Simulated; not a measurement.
Results of a calculation; reference values are marked as such.
Valence configurations of the rutherfordium ion Rf+ (all share [Rn]). Level of theory: Dirac Kohn-Sham, BLYP, spin-unpolarised, spherical densities, finite nucleus; open shells are shared between the two j in proportion to 2j + 1; Fermi nuclear charge, rms radius 5.95 fm (estimated from 0.836 A^(1/3) + 0.57 fm) (a radial shooting solver on a logarithmic mesh with Libxc functionals). Energies are relative to 5f14 6d1 7s2; eigenvalues in eV.

valence           E (eV)  e(5f5/2)  e(5f7/2)  e(6d3/2)  e(6d5/2)  e(7p1/2)
5f14 6d1 7s2       0.000   -26.911   -23.924    -9.991    -8.888         -
5f14 6d1.5 7s1.5   1.567   -26.229   -23.243    -9.583    -8.518         -
5f14 6d2 7s1       3.197   -25.593   -22.609    -9.205    -8.176         -
5f14 7s2 7p1       3.382   -30.229   -27.236         -         -    -8.975
5f14 6d1 7s1 7p1   6.030   -28.675   -25.686   -11.384   -10.213    -8.593
5f13.5 6d2 7s1.5   9.864   -28.929   -25.884   -10.278    -9.111         -
5f13 6d2 7s2      17.923   -32.392   -29.286   -11.418   -10.110         -
5f12 6d1 7s2 7p2  52.385   -44.958   -41.720   -17.842   -16.048   -10.989
5f12 6d2 7s1 7p2  52.873   -43.044   -39.812   -16.661   -14.955   -10.543
5f11 6d2 7s2 7p2  80.849   -50.656   -47.300   -19.332   -17.344   -11.311

NIST lists [Rn] 5f14 6d1 7s2 as the ground configuration; this level of theory agrees among the configurations tried. The energies are those of spherical spin-averaged densities, not of single terms.

Cost: 10 timed runs behind this took 0.28 to 0.3 s of wall time each (median 0.28 s), on one thread (processor not recorded).
